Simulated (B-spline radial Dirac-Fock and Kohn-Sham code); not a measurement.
# Form factor and incoherent scattering function of Cf⁶³⁺

System: the Cf⁶³⁺ ion, configuration [Ar] 3d10 4s2 4p5.

Input of the calculation (task.json; shells as n, l, electrons):

```json
{"items": [{
  "Z": 98,
  "q": 63,
  "cfg": [[1, 0, 2], [2, 0, 2], [2, 1, 6], [3, 0, 2], [3, 1, 6], [3, 2, 10], [4, 0, 2], [4, 1, 5]],
  "A": 251,
  "rrms": 5.8435,
  "do": ["scatter"],
  "s": [0.0, 0.05, 0.1, 0.15, 0.2, 0.25, 0.3, 0.35, 0.4, 0.45, 0.5, 0.6, 0.7, 0.8, 0.9, 1.0, 1.1, 1.2, 1.4, 1.6, 1.8, 2.0, 2.5, 3.0, 3.5, 4.0, 5.0, 6.0],
  "pz": [0, 0.1, 0.14, 0.2, 0.27, 0.38, 0.53, 0.74, 1.0, 1.5, 2.0, 2.8, 4.0, 5.5, 7.7, 11.0, 15.0, 21.0, 29.0, 41.0, 58.0],
  "hv_scatter": [2000, 5000, 8047.8, 10000, 17479.3, 20000, 30000, 1000000]
}]}
```

Command: `python xray_run.py task.json out`

Model: relativistic Hartree-Fock (Dirac-Fock) wave functions, averaged over the configuration. Program: a B-spline atomic structure program. f₀ is the Fourier transform of the spherical electron density, S the Waller-Hartree incoherent function, and s = sin θ/λ. The electron scattering factor follows from the Mott-Bethe formula f_e = 0.023934 Å⁻¹·(Z − f₀)/s².

| s (Å⁻¹) | f₀ | S | f_e (Å) |
| --- | --- | --- | --- |
| 0 | 35.000 | 0.000 | – |
| 0.05 | 34.982 | 0.018 | 603.306 |
| 0.1 | 34.929 | 0.072 | 150.954 |
| 0.15 | 34.841 | 0.161 | 67.184 |
| 0.2 | 34.719 | 0.284 | 37.864 |
| 0.25 | 34.562 | 0.440 | 24.293 |
| 0.3 | 34.373 | 0.628 | 16.921 |
| 0.35 | 34.151 | 0.846 | 12.475 |
| 0.4 | 33.899 | 1.091 | 9.589 |
| 0.45 | 33.617 | 1.361 | 7.610 |
| 0.5 | 33.308 | 1.654 | 6.193 |
| 0.6 | 32.611 | 2.300 | 4.347 |
| 0.7 | 31.823 | 3.008 | 3.232 |
| 0.8 | 30.958 | 3.759 | 2.507 |
| 0.9 | 30.033 | 4.536 | 2.008 |
| 1 | 29.063 | 5.327 | 1.650 |
| 1.1 | 28.063 | 6.118 | 1.383 |
| 1.2 | 27.048 | 6.901 | 1.179 |
| 1.4 | 25.021 | 8.424 | 0.891 |
| 1.6 | 23.069 | 9.867 | 0.701 |
| 1.8 | 21.247 | 11.220 | 0.567 |
| 2 | 19.585 | 12.476 | 0.469 |
| 2.5 | 16.136 | 15.197 | 0.313 |
| 3 | 13.484 | 17.413 | 0.225 |
| 3.5 | 11.342 | 19.310 | 0.169 |
| 4 | 9.567 | 21.006 | 0.132 |
| 5 | 7.025 | 23.902 | 0.087 |
| 6 | 5.636 | 26.172 | 0.061 |

f₀ starts at the number of electrons, 35, and has fallen to half at s ≈ 2.30 Å⁻¹. The sum of ⟨r²⟩ over the electrons is 0.9618 bohr². For an ion f_e diverges as s goes to zero, because of the net charge.
